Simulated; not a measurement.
Reactions of `B[B]([SiH3])[SnH3]`.

Gas-phase electronic energies from the program, PBE0-D4/def2-TZVP geometries. CCSD(T)/CBS adds triple-zeta CCSD(T) − MP2 to the extrapolated MP2 energy (def2 sets, frozen cores). This one scheme is used for every species. DFT in def2-TZVPP. B3LYP here is the variant with VWN-RPA as its local correlation; programs differ in this. Elements past krypton have def2 core potentials. For Sn outer-core shells are correlated without core-valence functions, which leaves a few kJ/mol of doubt a bond. Each species was taken in one conformer, which may not be the lowest.

```tsv
reaction	CCSD/CBS(def2) (kJ/mol)	B3LYP-D4 (kJ/mol)	revPBE-D4 (kJ/mol)	CCSD(T)/CBS(def2) (kJ/mol)
`B[B]([SiH3])[SnH3]` + `CCN` → `CC[NH][SnH3]` + `BB[SiH3]`	35	34	44	39
`B[B]([SiH3])[SnH3]` + CH₃NH₂ → `C[NH][SnH3]` + `BB[SiH3]`	38	36	46	42
`B[B]([SiH3])[SnH3]` + `N=C=O` → `O=C=[N][SnH3]` + `BB[SiH3]`	-25	-23	-5	-18
`B[B]([SiH3])[SnH3]` + `C=N` → `C=[N][SnH3]` + `BB[SiH3]`	36	30	40	40
```

Largest T1 diagnostic: 0.018, for `N=C=O`.

Wall times of runs on species here: PBE0-D4/def2-TZVP vibrational analysis (10 runs), 11 s to 4 min each. They ran on 2 to 4 threads of various Arm Neoverse and Intel Xeon processors (where recorded). Some shared hosts; development build.
